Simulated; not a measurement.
C3H7NSe can be A, `C/N=C\[Se]C`, or B, `CC[Se]C=N`.

Isolated molecules relaxed with PBE0-D4/def2-TZVP; ΔE leaves out vibrations. CBS: MP2 limit from def2 TZ/QZ plus the TZ coupled-cluster correction, frozen cores. Functionals use def2-TZVPP. B3LYP here is the variant with VWN-RPA as its local correlation; programs differ in this. For Se outer-core shells are correlated without core-valence functions, which leaves a few kJ/mol of doubt a bond. Scalar relativity is left out up to krypton. One conformer a species, not always the lowest.

Question: Which isomer does CCSD(T)/CBS put lower? Give the gap. (Best estimate.)

Answer: Computed: B, by 17.9 kJ/mol.

Question: Give E(B) − E(A) in kJ/mol with PBE-D4, r2SCAN-D4, HF/def2-TZVPP, PBE0-D4, B3LYP, B2PLYP, ωB97M-V. (Best estimate.)

Answer: The calculation gave: PBE-D4 -13.8, r2SCAN-D4 -14.6, HF/def2-TZVPP -18.5, PBE0-D4 -15.5, B3LYP -14.2, B2PLYP -15.1, ωB97M-V -17.3. None reverses the order clearly.

Largest T1 diagnostic: 0.012.

Wall-clock times of runs on species here (12 atoms): PBE-D4/def2-TZVPP single point (2 runs), 1.2 to 2.5 s each; CCSD(T)/def2-TZVPP single point (2 runs), 1.7 to 4.8 min each. They ran on 4 threads of AMD EPYC 9R45 or Arm Neoverse V2. The hosts were shared, and the program was a development build.
